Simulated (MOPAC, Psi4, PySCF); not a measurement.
Torsional profile of SMILES FC(F)(F)C[SiH2][Si](F)(F)F (C₂H₄F₆Si₂). Scanned: dihedral C2–C5–Si6–Si7; all other coordinates were relaxed at B3LYP-D3(BJ)/def2-SVP. Points at φ and −φ are mirror images. Heavy atoms are numbered in the order of the SMILES FC(F)(F)C[SiH2][Si](F)(F)F, hydrogens after them in the order of the atoms that carry them; the mirror image has the same energies with the sign of each dihedral reversed.

- RKS-B3LYP/6-311+G** = restricted B3LYP/6-311+G**, spherical d, density fitting // B3LYP-D3(BJ)/def2-SVP (PySCF)
- PM7, restricted, heats of formation // B3LYP-D3(BJ)/def2-SVP (MOPAC)
- PBE/def2-TZVP // B3LYP-D3(BJ)/def2-SVP (Psi4)

Energies in kJ/mol, each method relative to its own lowest point.

```json
[
 {"φ / °": "-165", "RKS-B3LYP/6-311+G**": "0.0", "PM7": "0.4", "PBE/def2-TZVP": "0.0"},
 {"φ / °": "-135", "RKS-B3LYP/6-311+G**": "5.3", "PM7": "6.8", "PBE/def2-TZVP": "5.6"},
 {"φ / °": "-105", "RKS-B3LYP/6-311+G**": "4.3", "PM7": "6.5", "PBE/def2-TZVP": "4.7"},
 {"φ / °": "-75", "RKS-B3LYP/6-311+G**": "1.8", "PM7": "3.9", "PBE/def2-TZVP": "2.3"},
 {"φ / °": "-45", "RKS-B3LYP/6-311+G**": "1.9", "PM7": "0.0", "PBE/def2-TZVP": "1.7"},
 {"φ / °": "-15", "RKS-B3LYP/6-311+G**": "7.0", "PM7": "5.9", "PBE/def2-TZVP": "6.0"},
 {"φ / °": "15", "RKS-B3LYP/6-311+G**": "7.0", "PM7": "5.9", "PBE/def2-TZVP": "6.0"},
 {"φ / °": "45", "RKS-B3LYP/6-311+G**": "1.9", "PM7": "0.0", "PBE/def2-TZVP": "1.7"},
 {"φ / °": "75", "RKS-B3LYP/6-311+G**": "1.8", "PM7": "3.9", "PBE/def2-TZVP": "2.3"},
 {"φ / °": "105", "RKS-B3LYP/6-311+G**": "4.3", "PM7": "6.5", "PBE/def2-TZVP": "4.7"},
 {"φ / °": "135", "RKS-B3LYP/6-311+G**": "5.3", "PM7": "6.8", "PBE/def2-TZVP": "5.6"},
 {"φ / °": "165", "RKS-B3LYP/6-311+G**": "0.0", "PM7": "0.4", "PBE/def2-TZVP": "0.0"}
]
```
